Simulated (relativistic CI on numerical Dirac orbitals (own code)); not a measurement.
One change at a time: Cf XXXVIII

Base calculation: Dirac-Coulomb-Breit CI, KLI orbitals optimised for each configuration, model QED (radiative potential, 1s self-energy scaled to tabulated hydrogen-like ionisation energies), unscaled Slater integrals.

CI space (outside the closed core [Kr]): 4d10 4f14 5s, 4d10 4f14 5p, 4d10 4f14 5d, 4d10 4f13 5s2, 4d10 4f14 5f, 4d10 4f13 5s 5p, 4d10 4f14 5g, 4d10 4f13 5s 5d, 4d10 4f14 6s, 4d9 4f14 5s2, 4d10 4f14 6p, 4d10 4f13 5s 5f, 4d10 4f14 6d, 4d9 4f14 5s 5p, 4d10 4f13 5s 6s, 4d10 4f14 6f, 4d10 4f14 7s, 4d10 4f13 5s 5g. Double excitations out of closed p, d and f shells are left out; levels of such configurations are missing from the list, as are those of other unlisted configurations, and high levels can miss mixing partners.

Variants: (1) valence Slater integrals scaled by 0.9; (2) QED terms removed; (3) non-relativistic limit. Shifts of the energy above 4d10 4f14 5s 2S_1/2, in eV, for the lowest level and the first level of each name with at least 55 % of one term (blank where a level changes its place among those of its configuration and J or its character, or is not in the variant):

```
                  Level     Base    Δ(1)    Δ(2)      Δ(3)
    4d10 4f14 5s 2S_1/2    0.000   0.000   0.000     0.000
   4d10 4f14 5p 2P°_1/2   81.111  +0.061  +1.036   -15.519
   4d10 4f14 5p 2P°_3/2  193.964  +0.058  +1.016  -128.372
  4d10 4f13 5s2 2F°_7/2  227.293  +0.073  -1.374  +193.665
  4d10 4f13 5s2 2F°_5/2  244.261  +0.060  -1.432  +176.698
 4d10 4f13 5s 5p 4G_5/2  315.955  +0.645  -0.399  +160.470
    4d10 4f14 5d 2D_3/2  319.345  +0.078  +0.984  -135.076
    4d10 4f14 5d 2D_5/2  340.585   0.000  +1.227  -156.315
4d10 4f13 5s 5p 4G_11/2  412.183  +0.591  -0.361   +64.241
 4d10 4f13 5s 5p 2D_3/2  413.854  +0.446  -0.361   +64.359
 4d10 4f13 5s 5p 4F_9/2  415.425  +0.267  -0.361          
 4d10 4f13 5s 5p 4D_1/2  427.774  +0.729  -0.418   +47.188
 4d10 4f13 5s 5p 4D_3/2  429.757  +0.511  -0.418          
 4d10 4f13 5s 5p 2F_5/2  445.589  -1.141  -0.418
```

At this charge energies of transitions that change n are usually good to better than 1 %, and those within a shell (Δn = 0) to a few per cent.

Ionisation energy from the two ground configurations alone: base 1458.98 eV; QED terms removed 1460.23 eV. The NIST ASD value (theoretical) is 1470 eV.

LS names give the leading component of a level, which can be under half, so a name can repeat, a term be missing and a line seem to break the LS rules.

Cost: 4 timed runs behind this took 0.59 to 0.88 s of wall time each, on one thread of AMD EPYC 9R45 (Zen 5). The hosts were shared, so the times are rough.
